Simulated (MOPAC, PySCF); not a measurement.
Stepwise substitution at one centre (In N(CH3)2-I). Isolated molecules, 0 K electronic values unless said otherwise. One relaxed conformer stands for each flexible species; it need not be the lowest. Strings in code marks are SMILES.

Quantity: redistribution energy (mixed species minus the weighted end members), in kJ/mol. Semi-empirical values (MOPAC) are differences of heats of formation.

Level 1: PBE-D3(BJ)/def2-TZVP // PBE0-D3(BJ)/def2-SVP (PySCF)
Level 2: AM1 // PBE0-D3(BJ)/def2-SVP (MOPAC)
Level 3: PM3 // PBE0-D3(BJ)/def2-SVP (MOPAC)
Level 4: PM6 // PBE0-D3(BJ)/def2-SVP (MOPAC)

```json
[
 {"species": "1 of 3 N(CH3)2 replaced by I: `C[N]([In]([N](C)C)[I])C` (C–N–In–I torsion -178°, I–In–N–C torsion 2°)", "level 2": "5.22", "level 3": "-56.7", "level 4": "-12.64"},
 {"species": "2 of 3 N(CH3)2 replaced by I: `C[N](C)[In]([I])[I]` (C–N–In–I torsion 180°)", "level 2": "-11.19", "level 3": "-83.4", "level 4": "-17.55"}
]
```

Question: What does level 1 give for each?

Answer: 
- 1 of 3 N(CH3)2 replaced by I: `C[N]([In]([N](C)C)[I])C` (C–N–In–I torsion -178°, I–In–N–C torsion 2°): -15.98
- 2 of 3 N(CH3)2 replaced by I: `C[N](C)[In]([I])[I]` (C–N–In–I torsion 180°): -18.49
